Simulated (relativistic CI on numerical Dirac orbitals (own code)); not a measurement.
## Electric-dipole transitions in Cf²⁺

Computed by Dirac-Coulomb-Breit CI, orbitals from a KLI potential per configuration, QED by a radiative potential, valence Slater integrals scaled by 0.85, P86 correlation estimate, and configurations built on the next ion tied to the tabulated ionisation energy (semi-empirical) (own radial code, finite nucleus).

CI space (outside the closed core [Xe] 4f14 5d10 6s2): 5f10 6p6, 5f9 6p6 6d, 5f9 6p6 7s, 5f9 6p6 7p, 5f9 6p6 7d, 5f9 6p6 8s, 5f9 6p6 6f, 5f8 6p6 7s2, 5f12 6p4, 5f11 6p5. Levels of other configurations are missing.

| λ vac (nm) | Lower | Upper | A (s⁻¹) | gf | Branching (%) |
| --- | --- | --- | --- | --- | --- |
| 187.04 | 5f10 6p6 5I_8 [1] | 5f9 6p6 6d 5L°_8 [297] | 1.25e+05 | 1.11e-03 | 22.7 |
| 189.87 | 5f10 6p6 5I_8 [1] | 5f9 6p6 6d 5H°_7 [286] | 1.20e+06 | 9.73e-03 | 63.3 |
| 191.31 | 5f10 6p6 5I_8 [1] | 5f9 6p6 7s 3I°_7 [277] | 3.57e+05 | 2.94e-03 | n/a |
| 191.70 | 5f10 6p6 5I_8 [1] | 5f9 6p6 7s 5I°_8 [275] | 2.54e+05 | 2.38e-03 | n/a |
| 193.87 | 5f10 6p6 5I_8 [1] | 5f9 6p6 6d 5K°_8 [267] | 2.63e+06 | 2.52e-02 | 69.8 |
| 194.44 | 5f10 6p6 5I_8 [1] | 5f9 6p6 6d 3L°_9 [265] | 6.39e+06 | 6.88e-02 | 83.0 |
| 195.98 | 5f10 6p6 5I_8 [1] | 5f9 6p6 6d 5I°_7 [260] | 2.94e+06 | 2.54e-02 | 43.4 |
| 197.71 | 5f10 6p6 5I_8 [1] | 5f9 6p6 6d 3I°_7 [247] | 2.12e+05 | 1.86e-03 | n/a |

Terms are leading LS components. Brackets give the number of a level in order of energy, since labels repeat. The list gives strong lines, with weight on those to low levels, without configurations that were not tied to measured data, without lines whose two gauges differ by over a factor of 2.5, among the lowest 300 of 9021 levels, so that lines to higher ones, which can be the strongest, are missing, and without lines across small gaps between configurations, and without 1 line that miss the measured interval by over 3.5 %, start from a term whose rates miss tabulated ones by over 60 %, have gauges far apart or, lacking measured levels, span too small a gap for the errors found; lines with a level outside our table were not tested and can miss by more. Levels whose partners in the same complex of configurations lie outside the list can be far off, and so can their lines. Rates are taken at the computed energies, electric ones in the length gauge.

Configurations that consist of the next ion and one excited electron were tied to the tabulated ionisation energy; Rydberg ones are usually within 1,000 to 3,000 cm⁻¹ and the lowest ones within about 6,000 (9,000 in d shells), while levels on excited terms of the next ion carry the error of that term, and the other configurations can be misplaced by 10,000 cm⁻¹ or more. Rates follow the energies as ν³ (E1, M1) or ν⁵ (E2), so rates, branching and lifetimes can be off by large factors. The fine structure of a lone outer electron comes out too small, for d and f at times inverted, and misplaced configurations move strength between like terms.

LS names give the leading component of a level, which can be under half, so a name can repeat, a term be missing and a line seem to break the LS rules.

Cost: the run behind this took 27 s of wall time on one thread (processor not recorded).
